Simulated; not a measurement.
Starting geometry of a relaxation: [AlCl4]−, start shape: trigonal monopyramidal.

```xyz
5

Al     0.0000     0.0000    -0.4716
Cl     0.0000     0.0000     1.8866
Cl     2.3582     0.0000    -0.4716
Cl    -1.1791     2.0423    -0.4716
Cl    -1.1791    -2.0423    -0.4716
```
Charge -1, spin multiplicity 1.

The numbers are results of PBE0/def2-TZVPD, restricted, not measurements.

After 6 energy evaluations the energy has fallen by 2.00 eV and the intended bonds are there, in a shape that is tetrahedral. The end point (Td): minimum.

Final distances Al1–Cl2 2.157 Å, Al1–Cl3 2.157 Å, Al1–Cl4 2.157 Å, Al1–Cl5 2.157 Å; angles at Al1 109, 109, 109, 109, 109, 109°.

Bonds are judged by distance (1.2 times the sum of covalent radii, 1.32 for bridging hydrogen, 1.5 where pieces are held stiffly; atoms across a flat four-ring of two O, N, S or halogen bridges, and doubly bridged s-block atoms, are not joined).
